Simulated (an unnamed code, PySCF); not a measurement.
sulfur monoxide (OS), triplet, geometry from GFN2-xTB. Base run: PySCF with CASSCF(6,7)/def2-SVP.

Here is a job for PySCF.
```python
from pyscf import gto, scf, mcscf
import numpy

mol = gto.Mole()
mol.atom = '''
    O    -0.00000000   -0.00000000   -0.97801093
    S     0.00000000    0.00000000    0.48900547
'''
mol.basis = 'def2-svp'
mol.spin = 2
mol.verbose = 3
mol.build()

mf = scf.ROHF(mol)
mf.kernel()
mc = mcscf.CASSCF(mf, 7, 6)
mc.fix_spin_(ss=2.0)
mc.kernel()
occ = numpy.linalg.eigvalsh(mc.fcisolver.make_rdm1(mc.ci, mc.ncas, mc.nelecas))[::-1]
ss = mc.fcisolver.spin_square(mc.ci, mc.ncas, mc.nelecas)[0]
print('natural occupations', occ.round(4), ' <S^2>', round(ss, 4))
```

Programs used: unnamed code, PySCF; a row that names a program was run with it.

Variants of this job, named by their change:

| change | ΔE vs base (kcal/mol) | natural occupations | <S^2> of the state |
|---|---|---|---|
| base | 0.000 | 1.96 1.96 1.02 1.02 0.01 0.01 0.00 | 2.00 |
| code = unnamed; correction = SC-NEVPT2, all electrons | -147.3 | - | - |
| orbitals = fixed (CASCI); correction = SC-NEVPT2 | ___ | 1.97 1.96 1.03 1.03 0.00 0.00 0.00 | 2.00 |
| active space = 4 electrons, 6 orbitals | 25.97 | 1.98 1.00 1.00 0.01 0.01 0.00 | 2.00 |
| conv_tol = 1e-5 | 0.004 | 1.96 1.96 1.02 1.02 0.01 0.01 0.00 | 2.00 |
| solver = newton | 0.000 | 1.96 1.96 1.02 1.02 0.01 0.01 0.00 | 2.00 |
| active space = 8 electrons, 6 orbitals | 3.22 | 1.97 1.97 1.97 1.03 1.03 0.03 | 2.00 |
| orbitals = fixed (CASCI) | ___ | 1.97 1.96 1.03 1.03 0.00 0.00 0.00 | 2.00 |
| active space = 8 electrons, 8 orbitals | ___ | ___ | 2.00 |
| active space = 10 electrons, 8 orbitals | -8.06 | 1.99 1.97 1.97 1.97 1.03 1.03 0.03 0.01 | 2.00 |
| correction = SC-NEVPT2 | -147.3 | 1.96 1.96 1.02 1.02 0.01 0.01 0.00 | 2.00 |

Q: Fill in the missing entries.

A: 
- orbitals = fixed (CASCI); correction = SC-NEVPT2, ΔE vs base (kcal/mol): -156.7
- orbitals = fixed (CASCI), ΔE vs base (kcal/mol): 27.39
- active space = 8 electrons, 8 orbitals, ΔE vs base (kcal/mol): -15.51
- active space = 8 electrons, 8 orbitals, natural occupations: 1.97 1.97 1.96 1.03 1.02 0.03 0.01 0.00

Active orbitals are taken around the Fermi level unless the row says otherwise; CASSCF can end in different local minima, and two programs can end on different orbitals. State-averaged rows give the lowest state.

Open shells are given as the SCF converged; they aren't shown to be the lowest states, and a large step between rows can be another state.

The unnamed code warned in this series: other orbitals give a lower active-space energy.
